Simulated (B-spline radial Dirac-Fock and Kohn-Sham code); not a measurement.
Scattering functions of Ho¹⁸⁺

System: the Ho¹⁸⁺ ion, [Kr] 4d10 4f3.

Calculated with a radial finite-basis atomic code, using Dirac-Fock orbitals of the configuration average with a finite nucleus. f₀ is the Fourier transform of the spherical electron density, S the Waller-Hartree incoherent function, and s = sin θ/λ. The electron scattering factor follows from the Mott-Bethe formula f_e = 0.023934 Å⁻¹·(Z − f₀)/s².

```
s (Å⁻¹)      f₀       S  f_e (Å)
      0  49.000   0.000        –
   0.09  48.517   0.389   54.613
   0.11  48.282   0.577   37.024
   0.13  48.002   0.799   26.905
   0.16  47.502   1.193   18.229
   0.19  46.910   1.655   13.320
   0.23  45.988   2.361    9.507
   0.28  44.648   3.366    6.824
   0.34  42.812   4.700    5.008
   0.41  40.441   6.360    3.781
    0.5  37.198   8.540    2.853
   0.61  33.219  11.132    2.173
   0.74  28.873  13.989    1.666
   0.89  24.685  17.000    1.279
   1.08  20.780  20.442    0.948
   1.31  17.712  24.087    0.687
   1.58  15.365  27.598    0.495
   1.92  13.011  30.958    0.351
   2.32  10.468  33.881    0.251
   2.81   7.944  36.580    0.179
   3.41   6.047  39.075    0.125
   4.12   4.939  41.280    0.088
      5   4.126  43.266    0.060
```

f₀ starts at the number of electrons, 49, and has fallen to half at s ≈ 0.90 Å⁻¹. The sum of ⟨r²⟩ over the electrons is 8.151 bohr². For an ion f_e diverges as s goes to zero, because of the net charge.
